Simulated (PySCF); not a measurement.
Trimethyl phosphate, C3H9O4P.
Z-matrix (Å and degrees, PBE0-D3(BJ)/def2-TZVP geometry), rows numbered from 1:
```
C 
O   1  1.4254
P   2  1.5773  1  119.12
O   3  1.4629  2  115.81  1   -42.94
O   3  1.5783  2  102.39  1  -170.03
C   5  1.4262  3  118.85  2    82.78
O   3  1.5780  2  102.46  1    84.07
C   7  1.4264  3  118.91  2  -169.09
H   1  1.0922  2  110.13  3   -75.33
H   1  1.0912  2  110.48  3    46.15
H   1  1.0885  2  106.75  3   165.85
H   6  1.0921  5  110.08  3   -76.06
H   6  1.0884  5  106.76  3   165.11
H   6  1.0912  5  110.49  3    45.45
H   8  1.0911  7  110.47  3    45.22
H   8  1.0884  7  106.73  3   164.92
H   8  1.0921  7  110.10  3   -76.26
```

All values: wB97X-D/pcSseg-2 (PySCF, non-relativistic), on one gas-phase PBE0-D3(BJ)/def2-TZVP geometry that isn't relaxed in the solvent. The solvent is an IEF-PCM continuum (Bondi radii, 1.10 Å for H, scaled by 1.2). Only the electrostatic response of the medium enters.

Gas phase at wB97X-D/pcSseg-2: HOMO -10.34 eV, LUMO 2.28 eV, dipole 1.04 D.

Task: What does the continuum do to the energy, the frontier levels and the dipole at wB97X-D/pcSseg-2 in chloroform?

Result: 
```json
{"solvent": "chloroform", "ε": "4.711", "E(solvent) − E(gas) (kcal/mol)": "-6.16", "polarisation term (kcal/mol)": "-6.73", "distortion of the solute (kcal/mol)": "0.57", "HOMO (eV)": "-10.61", "LUMO (eV)": "2.33", "dipole (D)": "1.28"}
```

Polarisation term: ½ Σ q·V over the induced surface charges. Distortion: the rise of the solute's own energy as its density leaves the gas-phase optimum.

Task: Which radius a makes the point-dipole formula ΔE = −[(ε − 1)/(2ε + 1)]·μ²/a³ give the value in chloroform, with the gas-phase dipole?

Result: μ = 0.410 au and |ΔE| = 0.00982 Eh give a = 0.97 Å; the farthest nucleus lies 3.46 Å from the centroid of the nuclei, so such a sphere wouldn't even hold the nuclei. The formula assumes a rigid point dipole at the centre of a sphere.

Note: wB97X-D ran without an empirical dispersion term, which enters the total energy and its gradient alone.

Of two timed runs behind this (wB97X-D/pcSseg-2 NMR shielding; inputs of 17 atoms), the shorter needed 2.9 min of wall time and the longer 3 min, on 2 threads of Intel Xeon at 2.7 GHz. The hosts were shared, so the times are rough.
